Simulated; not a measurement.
The numbers below are computed, except where a source is named.
Valence configurations of the polonium ion Po2+. Level of theory: Dirac Kohn-Sham, PBE, spin-unpolarised, spherical densities, finite nucleus; open shells are shared between the two j in proportion to 2j + 1; Fermi nuclear charge, rms radius 5.5628 fm (a radial shooting solver on a logarithmic mesh with Libxc functionals). Energies are relative to [Hg] 6p2; eigenvalues in eV.

valence	E (eV)	e(4f5/2)	e(4f7/2)	e(5d3/2)	e(5d5/2)	e(6p1/2)
[Hg] 6p2	0.000	-194.25	-188.27	-53.422	-49.955	-23.515
[Xe] 4f14 5d8 6s2 6p4	66.559	-207.92	-201.93	-63.370	-59.620	-27.141
[Xe] 4f14 5d10 6p4	25.438	-197.69	-191.71	-56.547	-53.036	-25.204
[Xe] 4f14 5d9.5 6s2 6p2.5	15.400	-197.65	-191.67	-55.939	-52.402	-24.452
[Xe] 4f12 5d10 6s2 6p4	378.25	-237.76	-231.45	-68.120	-63.979	-27.634
[Xe] 4f13 5d10 6s2 6p3	179.18	-215.71	-209.57	-60.687	-56.885	-25.596
[Xe] 4f14 5d9 6s2 6p3	31.626	-201.07	-195.08	-58.435	-54.827	-25.368
[Xe] 4f13.5 5d10 6s2 6p2.5	87.148	-204.90	-198.84	-57.033	-53.399	-24.562
[Xe] 4f13.5 5d9 6s2 6p3.5	121.40	-211.80	-205.74	-62.071	-58.295	-26.385
[Xe] 4f14 5d8 6p6	95.010	-211.15	-205.16	-66.229	-62.436	-28.641

NIST lists [Hg] 6p2 as the ground configuration; this level of theory agrees among the configurations tried. The energies are those of spherical spin-averaged densities, not of single terms.

Run times: 10 timed runs behind this took 0.22 to 0.23 s of wall time each (median 0.23 s), on one thread (processor not recorded).
